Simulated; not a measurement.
`[OH][InH][ZnH]` + CH₃SH → `C[S][ZnH]` + `[OH][InH2]` at 400 K and 1 bar (cleavage of the Zn–In bond).

Computed with an electronic-structure code on PBE0-D4/def2-TZVP structures; ΔE is electronic, products minus reactants. CBS: MP2 limit from def2 TZ/QZ plus the TZ coupled-cluster correction, frozen cores. This one scheme is used for every species. def2 core potentials past Kr. For In outer-core shells are correlated without core-valence functions, which leaves a few kJ/mol of doubt a bond. Scalar relativity is left out up to krypton. One conformer a species, not always the lowest.

```json
{"species": "`[OH][InH][ZnH]`", "CCSD(T)/CBS energy (Eh)": "-2045.17442", "H − E (kJ/mol)": "94.1", "S (J/(mol·K))": "365.2"}
{"species": "CH₃SH", "CCSD(T)/CBS energy (Eh)": "-438.22835", "H − E (kJ/mol)": "138.7", "S (J/(mol·K))": "269.4"}
{"species": "`C[S][ZnH]`", "CCSD(T)/CBS energy (Eh)": "-2216.62619", "H − E (kJ/mol)": "142.9", "S (J/(mol·K))": "337.5"}
{"species": "`[OH][InH2]`", "CCSD(T)/CBS energy (Eh)": "-266.78179", "H − E (kJ/mol)": "85.2", "S (J/(mol·K))": "295.5"}
```

H − E and S are ideal-gas, rigid-rotor, harmonic terms from PBE0-D4/def2-TZVP, for one conformer and one mirror image of each species. 1 Eh = 2625.50 kJ/mol, R = 8.31446 J/(mol·K).

Question: By hand: ΔE, ΔH, ΔS and ΔG.

Answer: ΔE = (-2216.62619) + (-266.78179) − (-2045.17442) − (-438.22835) = -0.00521 Eh = -13.7 kJ/mol. Δ(H − E) = 142.9 + 85.2 − 94.1 − 138.7 = -4.7, so ΔH = -18.4 kJ/mol. ΔS = 337.5 + 295.5 − 365.2 − 269.4 = -1.6 J/(mol·K). ΔG = -18.4 − 400 × (-1.6)/1000 = -17.8 kJ/mol.

Question: By hand: the equilibrium constant, and the temperature at which ΔG would vanish if ΔH and ΔS stayed fixed.

Answer: log₁₀ K = −ΔG/(RT ln 10) = 2.3. ΔG = 0 at ΔH/ΔS = 11500 K, far beyond where these terms or the molecules hold.

The number of gas molecules stays the same, so ΔS is small and ΔH decides. A doubt of 5 kJ/mol in ΔE shifts log₁₀ K by 0.7 here. Other conformers and mirror images would add mixing entropy, several J/(mol·K) or more a flexible species. These are equilibria of isolated gas molecules and say nothing of rates. Largest T1 diagnostic: 0.017 (customary marks: 0.02 for closed shells, 0.045 for open ones).

Wall times of runs on species here (5 to 7 atoms): PBE0-D4/def2-TZVP relaxation (4 runs), 2.7 to 25 s each; PBE0-D4/def2-TZVP vibrational analysis (4 runs), 7.5 to 61 s each. They ran on 2 to 4 threads of various AMD EPYC, Arm Neoverse and Intel Xeon processors. The hosts were shared with other jobs. The program was a development build.
